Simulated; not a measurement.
Correlation energies from several functionals, in hartree. Species: Ti10+ [Ne] 3s2; Po4+ [Hg]; Cm3+ [Rn] 5f7. Method: non-relativistic Kohn-Sham, PBE, spin-polarised, spherical densities, point nucleus; computed with a radial shooting solver on a logarithmic mesh with Libxc functionals. Every spin shell is full or empty, so the densities are truly spherical. Functionals are evaluated on that one density, not self-consistently.

| functional | Ti10+ | Po4+ | Cm3+ |
|---|---|---|---|
| PW92 | -1.1667 | -8.5828 | -10.023 |
| VWN5 | -1.1722 | -8.6174 | -10.062 |
| PBEsol | -0.56618 | -5.6392 | -6.6640 |
| P86 | -0.58039 | -5.6637 | -6.6953 |
| PW91 | -0.54258 | -5.4138 | -6.4023 |
| AM05 | -1.0531 | -8.0977 | -9.4838 |
| OP (B88) | -0.54324 | -4.3593 | -5.0635 |
| revTPSS | -0.48774 | -5.0795 | -6.0155 |
| B95 | -0.63433 | -6.3019 | -7.4833 |

Timing: 3 timed runs behind this needed 0.1 to 0.3 s of wall time each, on one thread (processor not recorded).
